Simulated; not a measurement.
C3H4Si, SMILES `C#C[Si]C` (excited triplet) (charge 0, multiplicity 3). This triplet is an excited state, 1.21 eV above the relaxed singlet at the level frozen-core fic-MRCISD+Q@CASSCF(6e,6o)/cc-pVTZ.

Cartesian coordinates (Å):
```xyz
8

C      2.5725    -0.0859    -0.7507
C      1.5022    -0.1607    -0.1754
Si     0.0071    -0.3109     0.7824
C     -1.6523     0.0853    -0.0407
H      3.5005    -0.0161    -1.2652
H     -1.6533     1.1202    -0.3862
H     -2.4655    -0.0494     0.6714
H     -1.8113    -0.5825    -0.8888
```
Charge 0, spin multiplicity 3.

Task: Give the natural occupations of the active orbitals, the CASSCF energy and the corrected energy for frozen-core SC-NEVPT2@CASSCF(6e,6o)/cc-pVTZ // B3LYP-D3(BJ)/def2-TZVP run with an electronic-structure code.

Result: 
natural occupations: 1.94, 1.94, 1.00, 1.00, 0.06, 0.06
CASSCF energy: -404.8613 Ha
corrected energy: -405.3414 Ha
